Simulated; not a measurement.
Computed with an electronic-structure code on PBE0-D4/def2-TZVP structures; ΔE is electronic, products minus reactants. CBS: MP2 limit from def2 TZ/QZ plus the TZ coupled-cluster correction, frozen cores. DFT in def2-TZVPP. Each species was taken in one conformer, which may not be the lowest.

Consider the ligand exchange at the Si–N bond: `CN([SiH3])[SiH2]F` + `C[SiH2]N` → `C[SiH2]N[SiH2]F` + `CN[SiH3]`.

| level | ΔE (kJ/mol) |
| --- | --- |
| PBE | -5.9 |
| PBE0 | -6.6 |
| SCS-MP2/def2-TZVPP | -3.6 |
| CCSD(T)/def2-TZVPP | -3.1 |

Task: What does CCSD(T)/CBS give? (Estimate.)

Result: the program gave: -3.1 kJ/mol. The listed levels differ from it by -2.8, -3.5, -0.5, 0.0 kJ/mol.

Largest T1 diagnostic among the species: 0.011.

In def2-TZVPP, CCSD(T) changes the Hartree–Fock value by +8.3 kJ/mol (the triples alone add +1.4 kJ/mol) and MP2 changes it by +9.5 kJ/mol. The D4 term adds +3.4 kJ/mol with B3LYP and +1.7 kJ/mol with PBE0; it sums over pairs of atoms, weighted by their polarisabilities, and B3LYP, whose exchange is more repulsive, gets the larger term.

B3LYP here is the variant with VWN-RPA as its local correlation; programs differ in this.

CCSD(T)/CBS has its own doubt, a few kJ/mol and more with outer-core shells, so smaller differences from it don't rank the levels.

Wall-clock times of runs on species here (10 to 13 atoms): PBE0-D4/def2-TZVPP single point (4 runs), 2.5 to 5.5 s each on 2 to 4 threads; PBE0-D4/def2-TZVP vibrational analysis (2 runs), 96 s to 2.8 min each on 2 threads. They ran on Arm Neoverse V1 or Intel Xeon Platinum 8581C (where recorded). Some hosts were shared with other jobs. The program was a development build.
